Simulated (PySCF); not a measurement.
Spectrum to structure. Computed with TDDFT CAM-B3LYP/def2-SVPD, vertical, gas phase, core orbitals frozen in the response (PySCF 2.14.0, density-fitted response routines). Geometries: GFN2-xTB, one conformer each.

| state | λ (nm) | f |
| --- | --- | --- |
| S1 | 242.3 | 0.0096 |
| S2 | 222.2 | 0.030 |
| S3 | 213.7 | 0.174 |
| S4 | 194.9 | 0.0007 |
| S5 | 186.8 | 0.028 |
| S6 | 183.3 | 0.039 |
| S7 | 181.4 | 0.511 |
| S8 | 177.2 | 0.0071 |

Triplets computed (Tamm–Dancoff): 4.07, 4.09, 4.37 eV.

Question: Which candidate is it? All have the formula C7H9P.
A. `C(c1[pH]ccc1C)=C`
B. `C=Cc1c[pH]c(C)c1`
C. `C=CP1C=CCC=C1`

Answer: C. Its S1, at 5.12 eV, is the highest among the candidates; the nearest of the others has S1 at 4.51 eV. S1 is HOMO→LUMO (96%). Löwdin shares by element: HOMO phosphorus 40%, carbon 31% or more (atoms not listed hold the other 30%); LUMO carbon 64% or more (atoms not listed hold the other 36%). At the same level the other candidates give, for their lowest levels:
- `C=Cc1c[pH]c(C)c1`: 275 nm (f 0.090); 242 nm (f 0.126); 215 nm (f 0.333); 204 nm (f 0.059); 203 nm (f 0.007); T1 2.73 eV; HOMO -7.49, LUMO -0.23 eV
- `C=Cc1[pH]ccc1C`: 302 nm (f 0.189); 252 nm (f 0.062); 216 nm (f 0.084); 209 nm (f 0.008); 198 nm (f 0.034); T1 2.44 eV; HOMO -7.24, LUMO -0.43 eV

Shape of the structure used: `[CH2:1]=[CH:2][P:3]1[CH:4]=[CH:5][CH2:6][CH:7]=[CH:8]1`: C1–C2–P3–C4 -146°.

Run times: 3 timed runs behind this (TDDFT CAM-B3LYP/def2-SVPD; inputs of 17 atoms) took 52 s to 2.5 min of wall time each, on one thread of Arm Neoverse V2 (where recorded). Some hosts were shared, so the times are rough.
